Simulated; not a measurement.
The numbers below are computed, except where a source is named.
Cf2+, 96 electrons, occupied as [Rn] 5f10 (the NIST ground configuration).

Level of theory: non-relativistic Kohn-Sham, XLYP, spin-polarised, spherical densities, point nucleus; open shells are filled with parallel spins first (spin-orbit coupling, left out, can overturn this in heavy ions); relativity is left out, which matters for an element this heavy (a radial shooting solver on a logarithmic mesh with Libxc functionals).

Energy parts (eV):
total: -811543.23
kinetic: 811415.51
electron-nucleus: -1924520.02
Hartree: 314764.22
exchange-correlation: -13202.94

Orbitals (lengths in bohr, moments of r in powers of bohr; <r^-3> diverges for s and p1/2):
| orbital | occ. | eigenvalue (eV) | <r> | <r^4> | <r^-3> |
|---|---|---|---|---|---|
| 1s up | 1 | -114570.5 | 0.01542 | 2.539e-07 | - |
| 1s down | 1 | -114570.5 | 0.01542 | 2.539e-07 | - |
| 2s up | 1 | -20134.64 | 0.06439 | 0.00003932 | - |
| 2s down | 1 | -20134.58 | 0.06439 | 0.00003932 | - |
| 2p up | 3 | -19523.82 | 0.05426 | 0.00002428 | 34290 |
| 2p down | 3 | -19523.79 | 0.05425 | 0.00002428 | 34290 |
| 3s up | 1 | -5184.943 | 0.1595 | 0.001240 | - |
| 3s down | 1 | -5184.207 | 0.1595 | 0.001240 | - |
| 3p up | 3 | -4881.764 | 0.1510 | 0.001068 | 7870 |
| 3p down | 3 | -4881.087 | 0.1510 | 0.001068 | 7870 |
| 3d up | 5 | -4315.033 | 0.1305 | 0.0006722 | 1443 |
| 3d down | 5 | -4314.534 | 0.1305 | 0.0006721 | 1443 |
| 4s up | 1 | -1355.914 | 0.3366 | 0.02288 | - |
| 4s down | 1 | -1355.643 | 0.3366 | 0.02286 | - |
| 4p up | 3 | -1212.745 | 0.3349 | 0.02320 | 2096 |
| 4p down | 3 | -1212.455 | 0.3349 | 0.02318 | 2096 |
| 4d up | 5 | -944.8726 | 0.3287 | 0.02328 | 356.0 |
| 4d down | 5 | -944.5217 | 0.3287 | 0.02326 | 356.0 |
| 4f up | 7 | -571.1120 | 0.3110 | 0.02167 | 95.05 |
| 4f down | 7 | -570.5508 | 0.3110 | 0.02162 | 95.04 |
| 5s up | 1 | -304.1622 | 0.6834 | 0.3791 | - |
| 5s down | 1 | -301.8177 | 0.6826 | 0.3776 | - |
| 5p up | 3 | -246.4924 | 0.7086 | 0.4500 | 526.2 |
| 5p down | 3 | -244.0700 | 0.7077 | 0.4484 | 528.5 |
| 5d up | 5 | -144.4513 | 0.7763 | 0.7000 | 75.69 |
| 5d down | 5 | -141.9007 | 0.7757 | 0.7002 | 76.02 |
| 5f up | 7 | -25.6958 | 1.076 | 4.011 | 11.12 |
| 5f down | 3 | -23.3231 | 1.094 | 4.534 | 10.94 |
| 6s up | 1 | -51.0225 | 1.552 | 10.54 | - |
| 6s down | 1 | -49.5763 | 1.568 | 11.02 | - |
| 6p up | 3 | -35.3084 | 1.753 | 18.11 | 76.38 |
| 6p down | 3 | -34.1901 | 1.777 | 19.23 | 73.06 |
| 6d up | 0 | -14.1373 | 2.615 | 103.4 | 5.017 |
| 6d down | 0 | -13.7193 | 2.675 | 113.2 | 4.618 |
| 7s up | 0 | -13.1588 | 3.789 | 355.6 | - |
| 7s down | 0 | -12.9885 | 3.824 | 369.2 | - |

The highest occupied level is 5f down at -23.323 eV. Spin moment in Bohr magnetons: 4. Virial ratio -V/T = 2.00016. The spin density at the nucleus is -0.089 e/bohr^3 (1s 0.002, 2s -0.302, 3s -0.673, 4s 0.039, 5s -2.411, 6s 3.255).

Timing: the calculation behind this needed 0.3 s of wall time on one thread (processor not recorded).
